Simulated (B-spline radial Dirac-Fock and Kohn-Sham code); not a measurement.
**Rf⁸⁶⁺: scattering cross sections and density moments**

System: rutherfordium as Rf⁸⁶⁺, [Ne] 3s2 3p6 (predicted ground configuration).

Model: Dirac-Fock orbitals of the configuration average with a finite nucleus. Program: an atomic code on a B-spline grid.

```
Sum of ⟨r⟩                          : 1.324 bohr
Sum of ⟨r²⟩                         : 0.1505 bohr²
Sum of ⟨1/r⟩                        : 689.26 per bohr
Langevin diamagnetic susceptibility : -0.119 × 10⁻⁶ cm³/mol
Lamb shielding (α²/3)Σ⟨1/r⟩         : 12230 ppm
```

Coherent scattering is the Thomson cross section weighted by f₀², without anomalous dispersion; incoherent scattering is Klein-Nishina weighted by S. The Lamb formula is the non-relativistic shielding expression. Electron correlation is left out. A dash stands where the photon energy is too low for the impulse approximation behind that column.

| hν (keV) | coherent (b) | incoherent (b) | incoherent per electron (b) |
| --- | --- | --- | --- |
| 1 | 215.5 | – | – |
| 2 | 215.2 | – | – |
| 8.0478 | 210.1 | – | – |
| 10 | 207.2 | – | – |
| 30 | 157.8 | – | – |
| 100 | 51.11 | 4.413 | 0.245 |
| 200 | 19.44 | 5.096 | 0.283 |
| 500 | 4.336 | 4.535 | 0.252 |

Incoherent scattering overtakes coherent scattering between 200 and 500 keV.

Values without a named source are computed, but for edge energies of neutral atoms, which are taken from tables.
